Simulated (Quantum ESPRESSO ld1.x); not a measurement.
The numbers below are computed, except where a source is named.
U38+, 54 electrons, occupied as [Kr] 4d10 4f8.

Level of theory: scalar-relativistic Kohn-Sham, LDA (Slater exchange, Perdew-Zunger correlation), spin-polarised, spherical densities, point nucleus; open shells are filled with parallel spins first (ld1.x of Quantum ESPRESSO 7.5).

Energy parts (eV):
total: -739218.6
kinetic: 873793.3
electron-nucleus: -1795763.3
Hartree: 193660.0
exchange-correlation: -10908.6

Orbitals (lengths in bohr, moments of r in powers of bohr; r(max) is where P^2 peaks):
| orbital | occ. | eigenvalue (eV) | r(max) |
|---|---|---|---|
| 1s down | 1 | -117453 | 0.0081 |
| 1s up | 1 | -117453 | 0.0081 |
| 2s up | 1 | -23113.1 | 0.048 |
| 2s down | 1 | -23112.5 | 0.048 |
| 2p up | 3 | -19437.3 | 0.041 |
| 2p down | 3 | -19436.9 | 0.041 |
| 3s up | 1 | -6875.39 | 0.136 |
| 3s down | 1 | -6866.64 | 0.136 |
| 3p up | 3 | -5853.66 | 0.140 |
| 3p down | 3 | -5844.49 | 0.140 |
| 3d up | 5 | -4974.44 | 0.113 |
| 3d down | 5 | -4967.16 | 0.113 |
| 4s up | 1 | -2700.80 | 0.298 |
| 4s down | 1 | -2688.67 | 0.301 |
| 4p up | 3 | -2351.81 | 0.318 |
| 4p down | 3 | -2340.51 | 0.318 |
| 4d up | 5 | -2010.98 | 0.318 |
| 4d down | 5 | -1999.84 | 0.318 |
| 4f up | 7 | -1667.70 | 0.267 |
| 4f down | 1 | -1654.88 | 0.269 |

The highest occupied level is 4f down at -1654.9 eV. The density falls to 0.001 e/bohr^3 at r = 1.01 bohr. For comparison, the ionisation energy in NIST's Atomic Spectra Database is 1670 eV (theoretical). In exact Kohn-Sham theory the highest level is minus the ionisation energy; the functional's error, spin-orbit coupling or QED terms that a run lacks, the filling of open shells and the uncertainty of a tabulated value can all part the two.

Beside tabulated values, note that scalar-relativistic runs lack spin-orbit coupling.

The run behind this took 0.87 s of wall time on one thread (processor not recorded).
